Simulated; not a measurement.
Question: Ac I, configuration [Rn] 6d1 7s2. All-electron calculation, Dirac Kohn-Sham, LDA (Slater exchange, Perdew-Zunger correlation), spin-unpolarised, spherical densities, finite nucleus; open shells fill j = l - 1/2 first; Fermi nuclear charge, rms radius 5.6697 fm. Program: a radial shooting solver on a logarithmic mesh with Libxc functionals. Some entries of the table are withheld. Estimate them.

orbital,occ.,eigenvalue (hartree),r(max) (bohr),<r> (bohr)
1s1/2,2,-3920.313,0.008624,0.01434
2s1/2,2,-723.0799,0.05108,0.05949
2p1/2,2,-697.2667,0.03672,0.04834
2p3/2,4,-577.9751,0.04528,0.05816
3s1/2,2,-180.2615,0.1440,0.1548
3p1/2,2,-168.3754,0.1334,0.1456
3p3/2,4,-141.1428,0.1505,0.1633
3d3/2,4,-121.7899,0.1160,0.1411
3d5/2,6,-116.1658,0.1206,0.1464
4s1/2,2,-44.73681,0.3211,0.3379
4p1/2,2,-39.41398,(1),(2)
4p3/2,4,-32.42837,(3),(4)
4d3/2,4,-23.80138,0.3394,0.3711
4d5/2,6,-22.50570,0.3492,0.3822
4f5/2,6,-11.18824,0.2995,0.3761
4f7/2,8,-10.86186,0.3039,0.3817
5s1/2,2,-9.59739,0.6748,0.7147
5p1/2,2,-7.58426,0.6970,0.7474
5p3/2,4,-6.00641,0.7699,0.8282
5d3/2,4,-3.06094,0.8442,0.9452
5d5/2,6,-2.83291,0.8692,0.9750
6s1/2,2,-1.48396,(5),1.602
6p1/2,2,-0.92426,1.609,1.808
6p3/2,4,-0.67523,1.808,2.052
7s1/2,2,-0.14834,3.737,4.325
6d3/2,1,-0.09344,2.606,3.447
6d5/2,0,-0.07957,2.739,3.654
7p1/2,0,-0.05971,4.748,5.637
7p3/2,0,-0.04068,5.452,6.467

Answer: 
(1) 4p1/2 r(max) (bohr): 0.3172
(2) 4p1/2 <r> (bohr): 0.3367
(3) 4p3/2 r(max) (bohr): 0.3510
(4) 4p3/2 <r> (bohr): 0.3727
(5) 6s1/2 r(max) (bohr): 1.463

Cost: the calculation behind this took 0.15 s of wall time on one thread (processor not recorded).
